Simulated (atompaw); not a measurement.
## Pseudopotential generation for holmium (Ho): PAW (atompaw), LDA (PW92), scalar-relativistic.

atompaw 4.2.0.5 input, output lines left out:

```
Ho 67
LDA-PW scalarrelativistic loggrid 2001 logderivrange -6 5 276
6 6 5 4 0 0
6 0 1
6 1 0
5 2 0
4 3 11
0 0 0
c
c
c
c
v
v
c
c
c
v
v
c
c
v
v
3
3.00 2.25 2.30 2.50
n
n
y
1.5
n
y
0.6
n
modrrkj vanderbiltortho gaussian
4 0 ultrasoft
1.90
3.00
2.40
2.50
3.00
3.00
1.15
1.15
```

(1) Does this generation succeed?

Results:

(1) No. atompaw 4.2.0.5 stopped with "atompaw: The overlap operator has at least one negative eigenvalue!": the overlap operator built from these waves and projectors is not positive definite.

Cost: the atompaw run behind this lasted 21 s of wall time on one thread (processor not recorded).
